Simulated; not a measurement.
Reaction (formal exchange of groups at a Ga–C bond): `B[CH2][GaH2]` + `C=N[SiH2]F` → `F[SiH2]/N=[CH]/[GaH2]` + `BC`

Isolated molecules relaxed with PBE0-D4/def2-TZVP; ΔE leaves out vibrations. CCSD(T)/CBS adds triple-zeta CCSD(T) − MP2 to the extrapolated MP2 energy (def2 sets, frozen cores). This one scheme is used for every species. DFT in def2-TZVPP. B3LYP here is the variant with VWN-RPA as its local correlation; programs differ in this. For Ga outer-core shells are correlated without core-valence functions, which leaves a few kJ/mol of doubt a bond. Scalar relativity is left out up to krypton. One conformer a species, not always the lowest. Close contacts that the SMILES don't draw, and that count in the energies: Ga···N 2.25 Å in `F[SiH2]/N=[CH]/[GaH2]`.

| level | ΔE (kcal/mol) |
| --- | --- |
| PBE-D4 | 8.9 |
| r2SCAN-D4 | 8.1 |
| PBE0-D4 | 9.1 |
| B3LYP-D4 | 8.9 |
| B2PLYP | 9.0 |
| r2SCAN | 8.2 |
| MP2/def2-TZVPP | 9.2 |
| CCSD(T)/def2-TZVPP | 8.6 |

Problem. What does CCSD(T)/CBS give? (An estimate is asked.)

Solution. The calculation gave: +8.7 kcal/mol. The listed levels differ from it by 0.2, -0.6, 0.4, 0.2, 0.3, -0.5, 0.5, -0.1 kcal/mol.

Largest T1 diagnostic among the species: 0.015.

CCSD(T)/CBS has its own doubt, a few kJ/mol and more with outer-core shells, so smaller differences from it don't rank the levels.

Wall-clock times of runs on species here (7 to 10 atoms): PBE-D4/def2-TZVPP single point (4 runs), 1.5 to 2.8 s each on 2 to 4 threads; PBE0-D4/def2-TZVP vibrational analysis (3 runs), 38 to 85 s each on 2 threads. They ran on AMD EPYC 7R43 or Arm Neoverse V2 (where recorded). Some hosts were shared, and the program was a development build.
